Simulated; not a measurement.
Species: Fm LI. Configuration: [Kr] 4d10 4f3 6d1 (not the ground configuration).

Method: Dirac Kohn-Sham, PBEsol, spin-unpolarised, spherical densities, point nucleus; open shells are shared between the two j in proportion to 2j + 1; computed with a radial shooting solver on a logarithmic mesh with Libxc functionals.

Energy parts (hartree):
| part | energy |
|---|---|
| total | -33186.5603 |
| kinetic | 43506.9439 |
| electron-nucleus | -83580.5366 |
| Hartree | 7338.2690 |
| exchange-correlation | -451.2366 |

Orbitals (lengths in bohr, moments of r in powers of bohr; <r^-3> diverges for s and p1/2):
orbital     occ.  eigenvalue (hartree)       <r^4>      <r>  <r^-3>      <r^2>
1s1/2          2             -5326.548   1.231e-07  0.01197       -  0.0002040
2s1/2          2             -1099.147  0.00001595  0.04937       -   0.002964
2p1/2          2             -1065.039   8.892e-06  0.03949       -   0.002003
2p3/2          4             -849.8688  0.00001966  0.05089   48050   0.003159
3s1/2          2             -348.9059   0.0005532   0.1285       -    0.01908
3p1/2          2             -333.7193   0.0004615   0.1202       -    0.01698
3p3/2          4             -282.3743   0.0008077   0.1400   12590    0.02279
3d3/2          4             -259.6939   0.0004964   0.1201    2252    0.01689
3d5/2          6             -249.8190   0.0005779   0.1257    1646    0.01839
4s1/2          2             -149.3744    0.008999   0.2661       -    0.07999
4p1/2          2             -142.4822    0.008734   0.2617       -    0.07803
4p3/2          4             -126.5475     0.01352   0.2935    4055    0.09770
4d3/2          4             -116.1893     0.01228   0.2819   720.1    0.09122
4d5/2          6             -113.1656     0.01368   0.2904   515.1    0.09654
4f5/2    1.28571             -100.5366    0.009752   0.2632   142.4    0.07863
4f7/2    1.71429             -99.59955     0.01022   0.2670   132.5    0.08074
6d3/2        0.4             -43.95348      0.7237   0.8099   157.0     0.7375
6d5/2        0.6             -43.30060      0.7691   0.8225   112.8     0.7605

The highest occupied level is 6d5/2 at -1178.3 eV. The density falls to 0.001 e/bohr^3 at r = 1.51 bohr. Summed over all electrons, <r^2> = 3.006 bohr^2, which gives a Langevin (diamagnetic) susceptibility term of -2.38 x 10^-6 cm^3/mol.

The calculation behind this took 0.19 s of wall time on one thread (processor not recorded).
